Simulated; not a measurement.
C2H5GeN can be A, `[GeH3][CH]1C=N1`, or B, `N=[C]1[CH2][GeH2]1`.

Calculated with an electronic-structure code (gas phase, PBE0-D4/def2-TZVP geometries, no zero-point term in ΔE). CCSD(T)/CBS is the MP2 limit (def2-TZVPP, def2-QZVPP) plus CCSD(T) − MP2 in def2-TZVPP, frozen cores. DFT in def2-TZVPP. For Ge outer-core shells are correlated without core-valence functions, which leaves a few kJ/mol of doubt a bond. Scalar relativity is left out up to krypton. One conformer a species, not always the lowest.

Which is lower in electronic energy at CCSD(T)/CBS, and by how much? (Estimate.)

The program gave: B, by 5.8 kcal/mol.

Give E(B) − E(A) in kcal/mol with CCSD/def2-TZVPP, CCSD(T)/def2-SVP, BLYP-D4, r2SCAN-D4, PBE-D4, PBE0-D4, MP2/def2-TZVPP. (Best estimate.)

The program gave: CCSD/def2-TZVPP -4.0, CCSD(T)/def2-SVP -0.8, BLYP-D4 -7.4, r2SCAN-D4 -7.3, PBE-D4 -8.3, PBE0-D4 -7.1, MP2/def2-TZVPP -3.9. None reverses the order clearly.

Does the order hold for the free energy at 298.15 K (harmonic terms from PBE0-D4)? (Estimate.)

The calculation gave: Yes: G(B) − G(A) = -3.9 kcal/mol, for one conformer each.

Largest T1 diagnostic: 0.013.

Leaving LDA and LC-ωPBE aside and taking each functional with its dispersion term where it has one, the values, not all of them listed here, spread over 4.8 kcal/mol, from PBE-D4 to ωB97X-V. LDA lies −3.1 kcal/mol from PBE without D4. In def2-TZVPP, CCSD(T) changes the Hartree–Fock value by −3.6 kcal/mol (the triples alone add −0.5 kcal/mol) and MP2 changes it by −3.0 kcal/mol.

Wall times of runs on species here (9 atoms): BLYP-D4/def2-TZVPP single point (2 runs), 2.2 to 2.8 s each; PBE0-D4/def2-TZVPP single point (2 runs), 3.2 to 3.9 s each; MP2/def2-QZVPP single point (2 runs), 26 to 34 s each; PBE0-D4/def2-TZVP vibrational analysis (2 runs), 2.4 to 3 min each. They ran on 2 threads of AMD EPYC 7B13 or Arm Neoverse V1. The hosts were shared, and the program was a development build.
